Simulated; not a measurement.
Isolated molecules relaxed with PBE0-D4/def2-TZVP; ΔE leaves out vibrations. CCSD(T)/CBS is the MP2 limit (def2-TZVPP, def2-QZVPP) plus CCSD(T) − MP2 in def2-TZVPP, frozen cores. DFT in def2-TZVPP. B3LYP here is the variant with VWN-RPA as its local correlation; programs differ in this. Each species was taken in one conformer, which may not be the lowest. Close contacts that the SMILES don't draw, and that count in the energies: Cl···B 2.09 Å in `BC(C)(C)Cl`; Cl···B 2.08 Å in `BC(C)(F)Cl`.

`NBBF` + `BC(C)(C)Cl` → `CBBN` + `BC(C)(F)Cl`  (redistribution)

(1) Is it downhill or uphill in electronic energy at CCSD(T)/CBS, and by how much? (Best estimate.)

(2) What do these levels give: PBE-D4, PBE0-D4, PBE0, B3LYP, HF/def2-TZVPP, SCS-MP2/def2-TZVPP, CCSD/def2-TZVPP, HF/def2-QZVPP, MP2/def2-QZVPP, SCS-MP2/def2-QZVPP, HF/CBS(def2), CCSD/CBS(def2)? (Best estimate.)

Largest T1 diagnostic among the species: 0.015.

Answers

(1) The program gave: Uphill: ΔE = +42.8 kcal/mol.

(2) The calculation gave: PBE-D4 36.9, PBE0-D4 38.5, PBE0 37.9, B3LYP 38.1, HF/def2-TZVPP 41.5, SCS-MP2/def2-TZVPP 44.3, CCSD/def2-TZVPP 42.9, HF/def2-QZVPP 41.6, MP2/def2-QZVPP 44.9, SCS-MP2/def2-QZVPP 44.4, HF/CBS(def2) 41.7, CCSD/CBS(def2) 42.8 kcal/mol.

From PBE to PBE0 (25 % exact exchange), in def2-TZVPP and without D4, ΔE moves by +1.8 kcal/mol. The D4 term adds +1.2 kcal/mol with B3LYP and +0.6 kcal/mol with PBE0; it sums over pairs of atoms, weighted by their polarisabilities, and B3LYP, whose exchange is more repulsive, gets the larger term.

Wall-clock times of runs on species here (8 to 13 atoms): PBE-D4/def2-TZVPP single point (4 runs), 1.4 to 2.9 s each; MP2/def2-QZVPP single point (4 runs), 13 to 31 s each; PBE0-D4/def2-TZVP relaxation (4 runs), 27 to 31 s each; PBE0-D4/def2-TZVP vibrational analysis (3 runs), 87 s to 2.3 min each. They ran on 2 to 4 threads of various Arm Neoverse and Intel Xeon processors (where recorded). Some hosts were shared, so the times are rough. The program was a development build.
